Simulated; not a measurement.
Consider the cleavage of the Si–Si bond: `N[SiH](F)[SiH2]F` + `C#CO` → `C#CO[SiH2]F` + `N[SiH2]F`.

Calculated with an electronic-structure code (gas phase, PBE0-D4/def2-TZVP geometries, no zero-point term in ΔE). CCSD(T)/CBS is the MP2 limit (def2-TZVPP, def2-QZVPP) plus CCSD(T) − MP2 in def2-TZVPP, frozen cores. This one scheme is used for every species. Functionals use def2-TZVPP. B3LYP here is the variant with VWN-RPA as its local correlation; programs differ in this. Each species was taken in one conformer, which may not be the lowest.

```tsv
level	ΔE (kcal/mol)
ωB97X-V	-28.6
ωB97M-V	-30.2
r2SCAN	-28.8
B3LYP	-29.7
HF/def2-QZVPP	-35.9
MP2/def2-QZVPP	-33.1
HF/CBS(def2)	-36.0
CCSD/CBS(def2)	-31.0
```

What does CCSD(T)/CBS give? (An estimate is asked.)

The program gave: -30.5 kcal/mol. The listed levels differ from it by 1.9, 0.3, 1.7, 0.8, -5.4, -2.6, -5.5, -0.5 kcal/mol.

Largest T1 diagnostic among the species: 0.013.

The D4 term adds +0.8 kcal/mol with B3LYP and +0.4 kcal/mol with PBE0; it sums over pairs of atoms, weighted by their polarisabilities, and B3LYP, whose exchange is more repulsive, gets the larger term. In def2-TZVPP, CCSD(T) changes the Hartree–Fock value by +4.5 kcal/mol (the triples alone add +0.5 kcal/mol) and MP2 changes it by +2.3 kcal/mol. From PBE to PBE0 (25 % exact exchange), in def2-TZVPP and without D4, ΔE moves by −2.1 kcal/mol.

CCSD(T)/CBS has its own doubt, a few kJ/mol and more with outer-core shells, so smaller differences from it don't rank the levels.

Wall times of runs on species here (5 to 10 atoms): PBE0-D4/def2-TZVPP single point (4 runs), 0.45 to 11 s each; wB97M-V/def2-TZVPP single point (4 runs), 1.7 to 35 s each; PBE0-D4/def2-TZVP relaxation (4 runs), 3.5 s to 2.6 min each; CCSD(T)/def2-TZVPP single point (4 runs), 2.7 s to 3.2 min each. They ran on 2 to 4 threads of various Arm Neoverse and Intel Xeon processors (where recorded). Some hosts were shared with other jobs. The program was a development build.
